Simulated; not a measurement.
Relaxation of C3H7Al2 (charge +1) (drawn as [AlH2]/[CH]=C/[CH+][AlH2]). Method: PBE0-D3(BJ)/def2-TZVP, restricted.

Input:
```yaml
crystal:
  periodic: [false, false, false]
  atoms:
    - { symbol: C, position_ang: [1.0526, 0.0277, -0.9277] }
    - { symbol: C, position_ang: [-0.0342, 0.0047, 0.0569] }
    - { symbol: C, position_ang: [-1.2738, -0.3272, -0.2979] }
    - { symbol: Al, position_ang: [-2.7422, -0.3616, 1.017] }
    - { symbol: Al, position_ang: [2.8813, 0.5195, -0.3933] }
    - { symbol: H, position_ang: [0.8697, -0.2249, -1.9647] }
    - { symbol: H, position_ang: [0.183, 0.2628, 1.0866] }
    - { symbol: H, position_ang: [-1.5088, -0.5881, -1.3226] }
    - { symbol: H, position_ang: [-2.4537, 0.0139, 2.5421] }
    - { symbol: H, position_ang: [-4.2169, -0.7645, 0.5557] }
    - { symbol: H, position_ang: [4.052, 0.5392, -1.4791] }
    - { symbol: H, position_ang: [3.1909, 0.8984, 1.1268] }
basis:
  gaussian: { orbitals: def2-TZVP }
hamiltonian:
  xc: pbe0
  dispersion: d3bj
total_charge: 1
magnetization:
  spin_polarized: false
relax:
  f_tol: 0.004
  max_steps: 150
  escape_saddle: false
```

Output:

```
[...]
the calculation of the forces begins
reference -16399.16440199 eV, -602.6581760203 hartree; 25, 25 occupied and 184, 184 virtual orbitals, 1406 factors
relax step   1: F+E_penalty+E_count = -16399.38675957 eV  Δ(F+E_penalty+E_count) = +0.000e0 eV  max|allowed force component| = 3.803e0 eV/Å  Δτ_max = 0.0000 Å  (31 SCF iters, accepted)
these checks for a lower state are left out or cut short: starts, cluster_reference, orbital_swaps, neighbouring_geometries, increment
integrals: 0.14 GiB planned
1406 factors; their error is unknown
mean field: 1.23 GiB planned
mean field -16399.58972797 eV, -602.6738064616 hartree, gradient 1.7e-5 eV, S^2 0.000000; 0 other end points of the search recorded, 0 dependent functions left out
the calculation of the forces begins
reference -16399.58977438 eV, -602.6738081672 hartree; 25, 25 occupied and 184, 184 virtual orbitals, 1406 factors
relax step   2: F+E_penalty+E_count = -16399.81262419 eV  Δ(F+E_penalty+E_count) = -4.259e-1 eV  max|allowed force component| = 1.608e0 eV/Å  Δτ_max = 0.1610 Å  (32 SCF iters, accepted)
these checks for a lower state are left out or cut short: starts, cluster_reference, orbital_swaps, neighbouring_geometries, increment
integrals: 0.14 GiB planned
1406 factors; their error is unknown
mean field: 1.23 GiB planned
mean field evaluation 32: about -16399.6502 eV, gradient 1.5e-5 eV
mean field -16399.65017161 eV, -602.6760277245 hartree, gradient 1.5e-5 eV, S^2 0.000000; 0 other end points of the search recorded, 0 dependent functions left out
the calculation of the forces begins
reference -16399.65021820 eV, -602.6760294366 hartree; 25, 25 occupied and 184, 184 virtual orbitals, 1406 factors
relax step   3: F+E_penalty+E_count = -16399.87189015 eV  Δ(F+E_penalty+E_count) = -5.927e-2 eV  max|allowed force component| = 2.056e-1 eV/Å  Δτ_max = 0.0500 Å  (34 SCF iters, accepted)
these checks for a lower state are left out or cut short: starts, cluster_reference, orbital_swaps, neighbouring_geometries, increment
integrals: 0.14 GiB planned
1406 factors; their error is unknown
mean field: 1.23 GiB planned
mean field -16399.65335560 eV, -602.6761447341 hartree, gradient 8.1e-6 eV, S^2 0.000000; 0 other end points of the search recorded, 0 dependent functions left out
the calculation of the forces begins
reference -16399.65340219 eV, -602.6761464462 hartree; 25, 25 occupied and 184, 184 virtual orbitals, 1406 factors
relax step   4: F+E_penalty+E_count = -16399.87478930 eV  Δ(F+E_penalty+E_count) = -2.899e-3 eV  max|allowed force component| = 6.837e-2 eV/Å  Δτ_max = 0.0150 Å  (35 SCF iters, accepted)
these checks for a lower state are left out or cut short: starts, cluster_reference, orbital_swaps, neighbouring_geometries, increment
integrals: 0.14 GiB planned
1406 factors; their error is unknown
mean field: 1.23 GiB planned
mean field -16399.65363011 eV, -602.6761548221 hartree, gradient 8.2e-6 eV, S^2 0.000000; 0 other end points of the search recorded, 0 dependent functions left out
the calculation of the forces begins
reference -16399.65367668 eV, -602.6761565333 hartree; 25, 25 occupied and 184, 184 virtual orbitals, 1406 factors
relax step   5: F+E_penalty+E_count = -16399.87509868 eV  Δ(F+E_penalty+E_count) = -3.094e-4 eV  max|allowed force component| = 5.468e-2 eV/Å  Δτ_max = 0.0108 Å  (36 SCF iters, accepted)
these checks for a lower state are left out or cut short: starts, cluster_reference, orbital_swaps, neighbouring_geometries, increment
integrals: 0.14 GiB planned
1406 factors; their error is unknown
mean field: 1.23 GiB planned
mean field -16399.65462614 eV, -602.6761914256 hartree, gradient 1.3e-5 eV, S^2 0.000000; 0 other end points of the search recorded, 0 dependent functions left out
the calculation of the forces begins
reference -16399.65467263 eV, -602.6761931338 hartree; 25, 25 occupied and 184, 184 virtual orbitals, 1406 factors
relax step   6: F+E_penalty+E_count = -16399.87587154 eV  Δ(F+E_penalty+E_count) = -7.729e-4 eV  max|allowed force component| = 1.784e-2 eV/Å  Δτ_max = 0.0308 Å  (34 SCF iters, accepted)
these checks for a lower state are left out or cut short: starts, cluster_reference, orbital_swaps, neighbouring_geometries, increment
integrals: 0.14 GiB planned
1406 factors; their error is unknown
mean field: 1.23 GiB planned
mean field -16399.65489325 eV, -602.6762012417 hartree, gradient 1.0e-5 eV, S^2 0.000000; 0 other end points of the search recorded, 0 dependent functions left out
the calculation of the forces begins
reference -16399.65493969 eV, -602.6762029482 hartree; 25, 25 occupied and 184, 184 virtual orbitals, 1406 factors
relax step   7: F+E_penalty+E_count = -16399.87601013 eV  Δ(F+E_penalty+E_count) = -1.386e-4 eV  max|allowed force component| = 2.755e-3 eV/Å  Δτ_max = 0.0152 Å  (34 SCF iters, accepted)
these checks for a lower state are left out or cut short: starts, cluster_reference, orbital_swaps, neighbouring_geometries, increment
integrals: 0.14 GiB planned
1406 factors; their error is unknown
mean field: 1.23 GiB planned
mean field evaluation 64: about -16399.6548 eV, gradient 4.2e-1 eV
mean field -16399.65506699 eV, -602.6762076265 hartree, gradient 1.0e-5 eV, S^2 0.000000; 0 other end points of the search recorded, 0 dependent functions left out
the calculation of the forces begins
reference -16399.65511337 eV, -602.6762093309 hartree; 25, 25 occupied and 184, 184 virtual orbitals, 1406 factors
relax step   8: F+E_penalty+E_count = -16399.87604781 eV  Δ(F+E_penalty+E_count) = -3.768e-5 eV  max|allowed force component| = 8.071e-3 eV/Å  Δτ_max = 0.0157 Å  (34 SCF iters, accepted)
these checks for a lower state are left out or cut short: starts, cluster_reference, orbital_swaps, neighbouring_geometries, increment
integrals: 0.14 GiB planned
1406 factors; their error is unknown
mean field: 1.23 GiB planned
mean field -16399.65507028 eV, -602.6762077472 hartree, gradient 1.3e-5 eV, S^2 0.000000; 0 other end points of the search recorded, 0 dependent functions left out
the calculation of the forces begins
reference -16399.65511666 eV, -602.6762094517 hartree; 25, 25 occupied and 184, 184 virtual orbitals, 1406 factors
relax step   9: F+E_penalty+E_count = -16399.87604792 eV  Δ(F+E_penalty+E_count) = -1.070e-7 eV  max|allowed force component| = 5.452e-3 eV/Å  Δτ_max = 0.0020 Å  (35 SCF iters, accepted)
these checks for a lower state are left out or cut short: starts, cluster_reference, orbital_swaps, neighbouring_geometries, increment
integrals: 0.14 GiB planned
1406 factors; their error is unknown
mean field: 1.23 GiB planned
mean field -16399.65507095 eV, -602.6762077719 hartree, gradient 1.3e-5 eV, S^2 0.000000; 0 other end points of the search recorded, 0 dependent functions left out
the calculation of the forces begins
reference -16399.65511733 eV, -602.6762094764 hartree; 25, 25 occupied and 184, 184 virtual orbitals, 1406 factors
relax step  10: F+E_penalty+E_count = -16399.87605637 eV  Δ(F+E_penalty+E_count) = -8.456e-6 eV  max|allowed force component| = 3.923e-4 eV/Å  Δτ_max = 0.0016 Å  (35 SCF iters, accepted)
integrals: 0.14 GiB planned
1406 factors; their error is unknown
mean field: 1.23 GiB planned
mean field evaluation 96: about -16399.6358 eV, gradient 6.8e-1 eV
mean field -16399.65507095 eV, -602.6762077719 hartree, gradient 1.3e-5 eV, S^2 0.000000; 1 other end points of the search recorded, 0 dependent functions left out
the calculation of the forces begins
reference -16399.65511733 eV, -602.6762094764 hartree; 25, 25 occupied and 184, 184 virtual orbitals, 1406 factors
Total energy: -16399.87610275 eV, -602.6843305409 hartree
Atom 0 at     1.045384     0.045097    -0.834877 Å, force     0.000107     0.000054     0.000121 eV/Å
Atom 1 at     0.020765     0.024805     0.099951 Å, force    -0.000160    -0.000050    -0.000392 eV/Å
Atom 2 at    -1.273204    -0.319877    -0.261992 Å, force    -0.000005     0.000070     0.000211 eV/Å
Atom 3 at    -2.858483    -0.380726     1.040552 Å, force     0.000058    -0.000121    -0.000026 eV/Å
Atom 4 at     2.990495     0.540093    -0.404806 Å, force    -0.000078    -0.000000    -0.000053 eV/Å
Atom 5 at     0.735333    -0.229101    -1.846947 Å, force    -0.000096    -0.000051     0.000037 eV/Å
Atom 6 at     0.235795     0.283899     1.135327 Å, force     0.000027     0.000022    -0.000032 eV/Å
Atom 7 at    -1.393292    -0.564127    -1.321011 Å, force     0.000112    -0.000045    -0.000011 eV/Å
Atom 8 at    -2.417472     0.011451     2.494287 Å, force     0.000068     0.000039    -0.000005 eV/Å
Atom 9 at    -4.227102    -0.796818     0.405981 Å, force    -0.000072     0.000084     0.000065 eV/Å
Atom 10 at     3.974317     0.494742    -1.620936 Å, force     0.000136     0.000078     0.000066 eV/Å
Atom 11 at     3.167363     0.890463     1.114272 Å, force    -0.000098    -0.000082     0.000020 eV/Å
Dipole moment:    -0.058585    -0.070639    -0.282051 e Å
```

Vibrations at the relaxed geometry, end of the output:

```
Atom 4 at     2.990495     0.540093    -0.404806 Å, force    -0.000078    -0.000000    -0.000055 eV/Å
Atom 5 at     0.735333    -0.229101    -1.846947 Å, force    -0.000089    -0.000050     0.000031 eV/Å
Atom 6 at     0.235795     0.283899     1.135327 Å, force     0.000034     0.000023    -0.000035 eV/Å
Atom 7 at    -1.393292    -0.564127    -1.321011 Å, force     0.000123    -0.000042    -0.000008 eV/Å
Atom 8 at    -2.417472     0.011451     2.494287 Å, force     0.000071     0.000039    -0.000006 eV/Å
Atom 9 at    -4.227102    -0.796818     0.405981 Å, force    -0.000070     0.000085     0.000064 eV/Å
Atom 10 at     3.974317     0.494742    -1.620936 Å, force     0.000138     0.000079     0.000067 eV/Å
Atom 11 at     3.167363     0.890463     1.114272 Å, force    -0.000095    -0.000082     0.000019 eV/Å
Dipole moment:    -0.058584    -0.070639    -0.282050 e Å
Vibrations: -143.82 -117.27 -16.62 86.72 207.66 209.83 292.97 471.97 493.00 529.30 577.20 583.66 725.69 738.76 753.62 789.99 806.12 1065.46 1160.47 1290.43 1304.69 1330.33 1568.43 1991.70 1993.70 2032.99 2033.75 3117.02 3117.11 3158.49 cm⁻¹, zero-point energy 2.010469 eV
```

Outcome: the intended bonds are there; saddle of order 2 or more (144i, 117i, 17i cm⁻¹; values under 40i may be noise). The symmetry of the start probably held the run here. Following the imaginary modes down leads 4.15 kcal/mol lower, to a minimum (same bonds; Cs). Another start of this set ends 65.7 kcal/mol lower than that end (bonds 1 Al–Al, 4 Al–C, 4 Al–H, 2 C–C, 4 C–H; C1). Bonds are judged by distance (1.2 times the sum of covalent radii, 1.32 for bridging hydrogen, 1.5 where pieces are held stiffly; atoms across a flat four-ring of two O, N, S or halogen bridges, and doubly bridged s-block atoms, are not joined).
